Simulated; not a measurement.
All-electron atom: Np27+ in [Kr] 4d10 4f14 5s2 5p4. Method: Dirac Kohn-Sham, PBE, spin-unpolarised, spherical densities, finite nucleus; open shells fill j = l - 1/2 first; Fermi nuclear charge, rms radius 5.7436 fm; computed with a radial shooting solver on a logarithmic mesh with Libxc functionals.

Normalised radial functions P(r) = r R(r) (large component), r in bohr:

```
   r/bohr * 4d3/2, o 5s1/2, + 5p1/2 (the largest magnitude, 1.9, reaches the edge; | marks zero, & curves that meet)
 0.001759                             *+ o
 0.002603                             *+  o
 0.003852                             * + o
 0.005701                             * +  o
 0.008505                             *   &
  0.01259                             |*o  +
  0.01863                           o | *   +
  0.02757                       o     |   *  +
  0.04113                       o     |   +    *
  0.06086                          + o|             *
  0.09007                    +        |       o       *
   0.1333                        +    |      o*
   0.1989                *   o        |         +
   0.2943  *               o          |         +
   0.4356        *         +          |           o
   0.6446       +              *      |                     o
   0.9616                    +       *|        o
    1.423                            +*o
    2.106                             &
```

4d3/2: eigenvalue -1466.1 eV, 1 radial node at r = 0.158 bohr, <r> = 0.341 bohr, 90 % of the charge inside 0.504 bohr. 5s1/2: eigenvalue -955.16 eV, 4 radial nodes at r = 0.0151, 0.0625, 0.161, 0.364 bohr, <r> = 0.613 bohr, 90 % of the charge inside 0.856 bohr. 5p1/2: eigenvalue -887.66 eV, 3 radial nodes at r = 0.0515, 0.153, 0.363 bohr, <r> = 0.627 bohr, 90 % of the charge inside 0.881 bohr.

The calculation behind this needed 0.14 s on one thread (processor not recorded).
